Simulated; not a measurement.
Reaction (redistribution): `[OH][Sn][F]` + `C[CH2][Ga]([F])[F]` → `C[CH2][Sn][F]` + `[OH][Ga]([F])[F]`

Program: an electronic-structure code. Geometries: PBE0-D4/def2-TZVP. ΔE: electronic, gas phase. CBS: MP2 limit from def2 TZ/QZ plus the TZ coupled-cluster correction, frozen cores. Functionals use def2-TZVPP. def2 core potentials past Kr. For Ga, Sn outer-core shells are correlated without core-valence functions, which leaves a few kJ/mol of doubt a bond. Scalar relativity is left out up to krypton. One conformer a species, not always the lowest.

| level | ΔE (eV) |
| --- | --- |
| revPBE-D4 | 0.71 |
| r2SCAN0-D4 | 0.65 |
| ωB97X-V | 0.66 |
| ωB97M-V | 0.68 |
| BLYP | 0.80 |
| r2SCAN | 0.71 |
| CCSD/def2-SVP | 0.38 |
| SCS-MP2/def2-TZVPP | 0.55 |

(1) What does CCSD(T)/CBS give? (An estimate is asked.)

Largest T1 diagnostic among the species: 0.018.

Answers

(1) The program gave: +0.70 eV. The listed levels differ from it by 0.01, -0.05, -0.04, -0.02, 0.10, 0.01, -0.32, -0.15 eV.

From BLYP to BHLYP (50 % exact exchange), in def2-TZVPP and without D4, ΔE moves by −0.15 eV. Leaving LDA and LC-ωPBE aside and taking each functional with its dispersion term where it has one, the values, not all of them listed here, spread over 0.18 eV, from PBE-QIDH to BLYP-D4. In def2-TZVPP, CCSD(T) changes the Hartree–Fock value by +0.04 eV (the triples alone add +0.01 eV) and MP2 changes it by +0.05 eV.

CCSD(T)/CBS has its own doubt, a few kJ/mol and more with outer-core shells, so smaller differences from it don't rank the levels.

Wall-clock times of runs on species here (4 to 10 atoms): revPBE-D4/def2-TZVPP single point (4 runs), 0.55 to 2.1 s each; PBE0-D4/def2-TZVPP single point (4 runs), 0.7 to 3.1 s each; B97M-V/def2-TZVPP single point (4 runs), 2.1 to 11 s each; CCSD(T)/def2-TZVPP single point (4 runs), 9 s to 3.9 min each. They ran on 4 threads of Arm Neoverse V1 or Arm Neoverse V2. The hosts were shared with other jobs. The program was a development build.
